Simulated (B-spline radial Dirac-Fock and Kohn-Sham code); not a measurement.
# Am⁴⁰⁺: scattering cross sections and density moments

System: Am⁴⁰⁺, [Kr] 4d10 4f9.

Input file task.json (cfg lists n, l and occupation; rrms is the nuclear radius in fm):

```json
{"items": [{
  "Z": 95,
  "q": 40,
  "cfg": [[1, 0, 2], [2, 0, 2], [2, 1, 6], [3, 0, 2], [3, 1, 6], [3, 2, 10], [4, 0, 2], [4, 1, 6], [4, 2, 10], [4, 3, 9]],
  "A": 243,
  "rrms": 5.9048,
  "do": ["scatter"],
  "s": [0.0, 0.04, 0.05, 0.06, 0.08, 0.1, 0.12, 0.16, 0.2, 0.26, 0.33, 0.42, 0.53, 0.67, 0.86, 1.09, 1.39, 1.77, 2.26, 2.88, 3.66, 4.66, 5.94],
  "pz": [0, 0.1, 0.14, 0.19, 0.26, 0.35, 0.48, 0.65, 0.89, 1.2, 1.7, 2.3, 3.1, 4.3, 5.8, 8.0, 11.0, 15.0, 20.0, 28.0, 38.0],
  "hv_scatter": [2000, 5000, 17479.3, 30000, 100000, 200000, 500000, 1000000]
}]}
```

Run with: `python xray_run.py task.json out`

Method: relativistic Hartree-Fock (Dirac-Fock) wave functions, averaged over the configuration. Computed with a radial atomic solver.

```
Sum of ⟨r⟩                          : 11.32 bohr
Sum of ⟨r²⟩                         : 3.422 bohr²
Sum of ⟨1/r⟩                        : 777.12 per bohr
Langevin diamagnetic susceptibility : -2.71 × 10⁻⁶ cm³/mol
Lamb shielding (α²/3)Σ⟨1/r⟩         : 13790 ppm
```

Coherent scattering is the Thomson cross section weighted by f₀², without anomalous dispersion; incoherent scattering is Klein-Nishina weighted by S. The Lamb formula is the non-relativistic shielding expression. Electron correlation is left out. A dash stands where the photon energy is too low for the approximation behind that column; near and below the binding energies the other columns are rough too.

```
hν (keV)  coherent (b)  incoherent (b)  incoherent per electron (b)
       2          1989               –                            –
       5          1871               –                            –
 17.4793          1029           6.754                        0.123
      30         558.1           11.57                        0.210
     100         96.91           19.62                        0.357
     200         29.73           19.25                        0.350
     500         5.628           15.12                        0.275
    1000         1.501           11.37                        0.207
```

Incoherent scattering overtakes coherent scattering between 200 and 500 keV.
